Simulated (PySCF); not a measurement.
H₂Al₂F₄, singlet, geometry from GFN2-xTB (such geometries of metal compounds can be far from the true shape); PySCF with DF-B3LYP/cc-pVTZ.

PySCF was given this input:
```python
from pyscf import gto, scf, dft

mol = gto.M(
    atom='''
Al    1.268999    0.003900    0.002158
Al   -1.268999   -0.003900   -0.002158
H    -0.003736    1.213257    0.004114
F     2.027905    0.001340    1.446256
F     2.032782    0.011141   -1.439350
H     0.003736   -1.213257   -0.004114
F    -2.032782   -0.011141    1.439350
F    -2.027905   -0.001340   -1.446256
''',
    basis='cc-pvtz',
    charge=0,
    spin=0,
    verbose=4,
)

mf = dft.RKS(mol)
mf.xc = 'b3lyp'
mf = mf.density_fit(auxbasis='def2-universal-jkfit')
mf.kernel()
```

### Question
Write the output that PySCF gives for this input, abridged.

### Answer

```
PySCF version 2.14.0

[INPUT] verbose = 4
[INPUT] num. atoms = 8
[INPUT] num. electrons = 64
[INPUT] charge = 0
[INPUT] spin (= nelec alpha-beta = 2S) = 0
[INPUT] symmetry False subgroup None
[INPUT] Mole.unit = angstrom
[INPUT] Symbol           X                Y                Z      unit          X                Y                Z       unit  Magmom
[INPUT]  1 Al     1.268999000000   0.003900000000   0.002158000000 AA    2.398060562347   0.007369931886   0.004078028977 Bohr   0.0
[INPUT]  2 Al    -1.268999000000  -0.003900000000  -0.002158000000 AA   -2.398060562347  -0.007369931886  -0.004078028977 Bohr   0.0
[INPUT]  3 H     -0.003736000000   1.213257000000   0.004114000000 AA   -0.007060016801   2.292723448711   0.007774333276 Bohr   0.0
[INPUT]  4 F      2.027905000000   0.001340000000   1.446256000000 AA    3.832185056636   0.002532233007   2.733027746009 Bohr   0.0
[INPUT]  5 F      2.032782000000   0.011141000000  -1.439350000000 AA    3.841401250946   0.021053438754  -2.719977297393 Bohr   0.0
[INPUT]  6 H      0.003736000000  -1.213257000000  -0.004114000000 AA    0.007060016801  -2.292723448711  -0.007774333276 Bohr   0.0
[INPUT]  7 F     -2.032782000000  -0.011141000000   1.439350000000 AA   -3.841401250946  -0.021053438754   2.719977297393 Bohr   0.0
[INPUT]  8 F     -2.027905000000  -0.001340000000  -1.446256000000 AA   -3.832185056636  -0.002532233007  -2.733027746009 Bohr   0.0

nuclear repulsion = 353.48923986193
number of shells = 66
number of NR pGTOs = 318
number of NR cGTOs = 216
basis = cc-pvtz
ecp = {}

******** <class 'pyscf.df.df_jk.DFRKS'> ********
method = DFRKS
initial guess = minao
damping factor = 0
level_shift factor = 0
DIIS = <class 'pyscf.scf.diis.CDIIS'>
diis_start_cycle = 1
diis_space = 8
diis_damp = 0
SCF conv_tol = 1e-09
SCF conv_tol_grad = None
SCF max_cycles = 50
direct_scf = False
XC library pyscf.dft.libxc version 7.1.2
    S. Lehtola, C. Steigemann, M. J. T. Oliveira, and M. A. L. Marques,  SoftwareX 7, 1–5 (2018)
XC functionals = b3lyp
    P. J. Stephens, F. J. Devlin, C. F. Chabalowski, and M. J. Frisch,  J. Phys. Chem. 98, 11623 (1994)
radial grids:
    Treutler-Ahlrichs [JCP 102, 346 (1995); DOI:10.1063/1.469408] (M4) radial grids

becke partition: Becke, JCP 88, 2547 (1988); DOI:10.1063/1.454033
pruning grids: <function nwchem_prune>
grids dens level: 3
symmetrized grids: False
atomic radii adjust function: <function treutler_atomic_radii_adjust>
small_rho_cutoff = 0
Set gradient conv threshold to 3.16228e-05
Initial guess from minao.
tot grids = 115024
******** <class 'pyscf.df.df.DF'> ********
auxbasis = def2-universal-jkfit
init E= -886.043403516011
  HOMO = -0.35592635002233  LUMO = -0.108006324814044  gap/eV = 6.74625
cycle= 1 E= -885.712751019574  delta_E= 0.331  |g|= 1.28  |ddm|= 2.15
  HOMO = -0.275082637845326  LUMO = -0.0734351262666983  gap/eV = 5.48711
cycle= 2 E= -885.020371883742  delta_E= 0.692  |g|= 2.51  |ddm|=  1.5
  HOMO = -0.375592333018769  LUMO = -0.0743597674706677  gap/eV = 8.19696
cycle= 3 E= -885.970791370074  delta_E= -0.95  |g|= 0.0335  |ddm|= 1.01
  HOMO = -0.380168294507181  LUMO = -0.0736386494891192  gap/eV = 8.34110
cycle= 4 E= -885.970965993377  delta_E= -0.000175  |g|= 0.0164  |ddm|= 0.0381
  HOMO = -0.379017205770527  LUMO = -0.0732698765570472  gap/eV = 8.31981
cycle= 5 E= -885.971001626212  delta_E= -3.56e-05  |g|= 0.00263  |ddm|= 0.00939
  HOMO = -0.378776444865066  LUMO = -0.073097020348353  gap/eV = 8.31796
cycle= 6 E= -885.971002816046  delta_E= -1.19e-06  |g|= 0.000247  |ddm|= 0.00157
  HOMO = -0.378853310330857  LUMO = -0.0731394351648511  gap/eV = 8.31890
cycle= 7 E= -885.971002830611  delta_E= -1.46e-08  |g|= 5.72e-05  |ddm|= 0.0002
  HOMO = -0.378846234095583  LUMO = -0.0731338014399316  gap/eV = 8.31886
cycle= 8 E= -885.971002831135  delta_E= -5.24e-10  |g|= 7.98e-06  |ddm|= 3.31e-05
  HOMO = -0.378845291423199  LUMO = -0.0731336662264397  gap/eV = 8.31884
Extra cycle  E= -885.971002831119  delta_E= 1.61e-11  |g|= 1.17e-05  |ddm|= 7.39e-06
converged SCF energy = -885.971002831119
```
